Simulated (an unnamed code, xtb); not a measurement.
# Isomers of C2H6AlLiO in order of energy

3 gas-phase structures of C2H6AlLiO, found in a search over its isomers (lower ones may exist). Each was relaxed with GFN2-xTB:

A. `[Li][AlH][O]CC`, a singlet
B. a singlet given by its coordinates
C. a singlet given by its coordinates

C (Å):

```yaml
atoms:
  - { symbol: C, position_ang: [-2.1445, -0.0293, 1.9594] }
  - { symbol: C, position_ang: [0.8567, 0.0084, 0.3189] }
  - { symbol: Al, position_ang: [-1.1533, 0.0655, 0.2088] }
  - { symbol: Li, position_ang: [-2.6921, 0.3807, -2.6197] }
  - { symbol: O, position_ang: [-1.9411, 0.2218, -1.2294] }
  - { symbol: H, position_ang: [-2.5236, 0.9506, 2.2619] }
  - { symbol: H, position_ang: [-3.0135, -0.6927, 1.9175] }
  - { symbol: H, position_ang: [-1.5045, -0.3809, 2.7714] }
  - { symbol: H, position_ang: [1.2983, 0.9954, 0.1553] }
  - { symbol: H, position_ang: [1.2011, -0.3307, 1.2980] }
  - { symbol: H, position_ang: [1.3004, -0.6524, -0.4309] }
```

Close contacts (Å): C1–Al3 2.01, C2–Al3 2.01, Al3–Li4 3.24, Al3–O5 1.65, Li4–O5 1.59, C1–H6 1.09, C1–H7 1.09, C1–H8 1.09, C2–H9 1.09, C2–H10 1.09, C2–H11 1.09.

B (Å):

```xyz
11

C    -0.1760   -1.3742   -0.9598
C    -0.4742   -2.6634   -0.1822
Al   -1.4130    0.1832   -0.5821
Li   -2.7645    1.1656    2.1835
O    -2.0595    0.6382    0.8562
H    -1.7763    1.0194   -1.8376
H     0.8746   -1.1054   -0.7763
H    -0.2271   -1.5852   -2.0377
H     0.2514   -3.4476   -0.4104
H    -0.4453   -2.4755    0.8909
H    -1.4680   -3.0381   -0.4259
```

Close contacts (Å): C1–C2 1.53, C1–Al3 2.02, Al3–Li4 3.23, Al3–O5 1.64, Li4–O5 1.59, C1–H7 1.10, C1–H8 1.10, C2–H9 1.09, C2–H10 1.09, C2–H11 1.09, Al3–H6 1.55.

Q: Which do you expect lowest at r2SCAN-D4/def2-SVP, and how would the others follow?

A: Calculated order at r2SCAN-D4/def2-SVP: C (0.0), B (13.7), A (64.9) kcal/mol.

Energies above the lowest of each column, in kcal/mol; the last columns are at B3LYP-D3(BJ)/def2-SVP geometries and were run for some of them only (a dash: not run or not comparable):

| structure | GFN2-xTB | HF/STO-3G | r2SCAN-D4/def2-SVP | B3LYP-D3(BJ)/def2-SVP | CCSD(T)/def2-SVP + ΔMP2/def2-TZVPP |
| --- | --- | --- | --- | --- | --- |
| C | 9.8 | 0.0 | 0.0 | 0.0 | 0.0 |
| B | 0.0 | 17.2 | 13.7 | 11.3 | 13.2 |
| A | 31.8 | 67.8 | 64.9 | – | – |

CCSD(T)/def2-SVP + ΔMP2/def2-TZVPP puts C lowest of those it was run on; GFN2-xTB picks B. Some further structures that were screened fall inside this span and aren't listed. Flexible structures stand in one conformer each, not always the lowest. Frequencies (B3LYP-D3(BJ)/def2-SVP) were run for B, C alone. ΔMP2 is the change of the MP2 energy from the smaller to the larger basis.

Programs: unnamed code, xtb 6.7.1.

Wall time of the runs with 11 atoms in the input: unnamed code (14 runs), 0.14 s to 1.9 min each. They ran on 2 threads of Arm Neoverse V1. The hosts were shared, and the unnamed code was a development build.
